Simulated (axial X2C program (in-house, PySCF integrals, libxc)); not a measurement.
**Levels of LvBr by electron attachment to LvBr⁺ (EOM-EA-CCSD)**

Calculated with an axial X2C code built on PySCF integrals: two-component X2C with atomic mean-field Coulomb and Gaunt terms, Gaussian nuclei, basis Lv dyall-acv3z, Br dyall-acv3z with contracted cores.

R = 2.853 Å (near the PBE0 minimum at charge 0 of the determinant lowest at the starting distance; the state shown can have its own minimum elsewhere).

Hartree–Fock spinors of LvBr⁺ (one of each Kramers pair; a window near the gap, which can cut inner shells):

```tsv
ω	occupied	ε (eV)	character
1/2	yes	-30.67	83% Br s, 6% Lv p, 5% Lv s
1/2	yes	-22.32	92% Lv p, 4% Br p
1/2	yes	-15.43	80% Br p, 15% Lv p, 2% Lv d
1/2	yes	-14.75	84% Br p, 9% Lv p, 3% Lv d
3/2	yes	-14.60	90% Br p, 5% Lv p, 3% Lv d
3/2	no	-6.24	87% Lv p, 5% Br p, 4% Br d
1/2	no	-5.38	63% Lv p, 14% Br p, 11% Lv s
1/2	no	-3.21	66% Lv s, 16% Lv p, 8% Lv d
1/2	no	-2.35	72% Lv p, 20% Lv d, 3% Lv s
3/2	no	-1.90	90% Lv p, 8% Lv d
1/2	no	-1.82	80% Lv p, 13% Lv d, 3% Br p
```

Levels of LvBr obtained by attaching an electron to LvBr⁺:

```
  Ω  binding energy (eV)  above lowest (cm⁻¹)                  attached spinor  one-particle weight
3/2                6.909                    0                        88% Lv pπ                 0.96
1/2                5.899                 8150  46% Lv pσ, 18% Lv pπ, 14% Br pσ                 0.96
1/2                3.528                27275    69% Lv sσ, 8% Br sσ, 7% Lv dσ                 0.98
1/2                2.521                35395  55% Lv pπ, 19% Lv pσ, 11% Lv dσ                 0.99
3/2                2.012                39501              88% Lv pπ, 9% Lv dπ                 0.99
1/2                1.949                40004  55% Lv pσ, 26% Lv pπ, 10% Lv dσ                 0.99
3/2                1.698                42034                        97% Lv dδ                 0.98
5/2                1.518                43482                        98% Lv dδ                 0.99
1/2                1.147                46476   69% Lv dπ, 12% Lv pπ, 8% Br pπ                 0.98
```

This point took 14 s on 1 thread of AMD EPYC 7B13 (Zen 3), on a shared host.

Reference electrons by ω block (each with its −ω partner): 1/2: 42, 3/2: 22, 5/2: 9, 7/2: 2. 12 electrons of LvBr⁺ correlated (inner shells frozen), 92 natural virtual spinors (a truncated set); levels can be off by some tenths of an eV. Roots sought by Ω: (1/2: 5, 3/2: 4, 5/2: 2, 7/2: 1); the list ends where they run out and leaves out roots under 60 % one-particle weight. The solver can skip a root, and states that need a further excitation, which the method places far too high, are missing though they may lie low or lowest. T1 of the reference 0.026 (Lee–Taylor). The reference was not checked to be the lowest state of its species. Number of frozen shells: Lv 6 s, 5 p, 4 d, 2 f; Br 3 s, 2 p, 1 d. Large amplitudes in the reference (orbital relaxation or multireference character) lower the reliability.
